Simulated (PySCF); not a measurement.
Al2Cl2F4, singlet, at a GFN2-xTB geometry (such geometries of metal compounds can be far from the true shape); SCAN/STO-3G (PySCF).

The PySCF input:
```python
from pyscf import gto, scf, dft

mol = gto.M(
    atom='''
Al    1.45964656   -0.00886966    0.00954025
Al   -1.45964656    0.00886966   -0.00954025
Cl    0.00973733    1.60173173   -0.00065421
F     2.23181311   -0.01297337    1.45524415
F     2.25063673   -0.01426459   -1.42594686
Cl   -0.00973733   -1.60173173    0.00065421
F    -2.25063673    0.01426459    1.42594686
F    -2.23181311    0.01297337   -1.45524415
''',
    basis='sto-3g',
    verbose=4,
)

mf = dft.RKS(mol)
mf.xc = 'scan'
mf.grids.atom_grid = (50, 194)
mf.kernel()
mf.analyze()
```

The log (banner, timings and long lists left out):

```
PySCF version 2.14.0

[INPUT] verbose = 4
[INPUT] num. atoms = 8
[INPUT] num. electrons = 96
[INPUT] charge = 0
[INPUT] spin (= nelec alpha-beta = 2S) = 0
[INPUT] symmetry False subgroup None
[INPUT] Mole.unit = angstrom
[INPUT] Symbol           X                Y                Z      unit          X                Y                Z       unit  Magmom
[...]
nuclear repulsion = 781.005354686904
number of shells = 32
number of NR pGTOs = 168
number of NR cGTOs = 56
basis = sto-3g
ecp = {}

******** <class 'pyscf.dft.rks.RKS'> ********
method = RKS
initial guess = minao
damping factor = 0
level_shift factor = 0
DIIS = <class 'pyscf.scf.diis.CDIIS'>
diis_start_cycle = 1
diis_space = 8
diis_damp = 0
SCF conv_tol = 1e-09
SCF conv_tol_grad = None
SCF max_cycles = 50
direct_scf = True
direct_scf_tol = 1e-13
XC library pyscf.dft.libxc version 7.1.2
    S. Lehtola, C. Steigemann, M. J. T. Oliveira, and M. A. L. Marques,  SoftwareX 7, 1–5 (2018)
XC functionals = scan
    J. Sun, A. Ruzsinszky, and J. P. Perdew,  Phys. Rev. Lett. 115, 036402 (2015)
    J. Sun, A. Ruzsinszky, and J. P. Perdew,  Phys. Rev. Lett. 115, 036402 (2015)
radial grids:
    Treutler-Ahlrichs [JCP 102, 346 (1995); DOI:10.1063/1.469408] (M4) radial grids

becke partition: Becke, JCP 88, 2547 (1988); DOI:10.1063/1.454033
pruning grids: <function nwchem_prune>
grids dens level: 3
symmetrized grids: False
atomic radii adjust function: <function treutler_atomic_radii_adjust>
User specified grid scheme (50, 194)
small_rho_cutoff = 0
Set gradient conv threshold to 3.16228e-05
Initial guess from minao.
tot grids = 51752
init E= -1783.36569086179
[...]
cycle= 1 E= -1783.13140317909  delta_E= 0.234  |g|=  0.9  |ddm|= 3.57
[...]
cycle= 2 E= -1781.98283917938  delta_E= 1.15  |g|=  2.3  |ddm|= 4.87
[...]
cycle= 3 E= -1783.4923712586  delta_E= -1.51  |g|= 0.121  |ddm|= 3.44
[...]
cycle= 4 E= -1783.49670983813  delta_E= -0.00434  |g|= 0.0409  |ddm|= 0.26
[...]
cycle= 5 E= -1783.49744700349  delta_E= -0.000737  |g|= 0.004  |ddm|= 0.0831
[...]
cycle= 6 E= -1783.49745362797  delta_E= -6.62e-06  |g|= 0.000345  |ddm|= 0.00838
[...]
cycle= 7 E= -1783.49745362621  delta_E= 1.75e-09  |g|= 0.000351  |ddm|= 0.00122
[...]
cycle= 8 E= -1783.49745367669  delta_E= -5.05e-08  |g|= 1.06e-05  |ddm|= 0.000627
[...]
cycle= 9 E= -1783.49745367674  delta_E= -5.41e-11  |g|= 4.34e-07  |ddm|= 2.58e-05
[...]
Extra cycle  E= -1783.49745367674  delta_E= -4.55e-13  |g|= 5.23e-07  |ddm|= 2.25e-06
converged SCF energy = -1783.49745367674
**** SCF Summaries ****
Total Energy =                       -1783.497453676741770
Nuclear Repulsion Energy =             781.005354686904411
One-electron Energy =                -4043.500774415213527
Two-electron Energy =                 1478.997966051567118
Two-electron Coulomb Energy =         1615.738455746079353
DFT Exchange-Correlation Energy =     -136.740489694512235
HOMO-LUMO gap [eV] =                     7.705435357690590
**** MO energy ****
[...]
 ** Mulliken pop on meta-lowdin orthogonal AOs  **
 ** Mulliken pop  **
 ** Mulliken atomic charges  **
charge of    0Al =      0.64741
charge of    1Al =      0.64741
charge of    2Cl =     -0.23564
charge of    3F =     -0.20592
charge of    4F =     -0.20585
charge of    5Cl =     -0.23564
charge of    6F =     -0.20585
charge of    7F =     -0.20592
Dipole moment(X, Y, Z, Debye):  0.00000, -0.00000, -0.00000
```
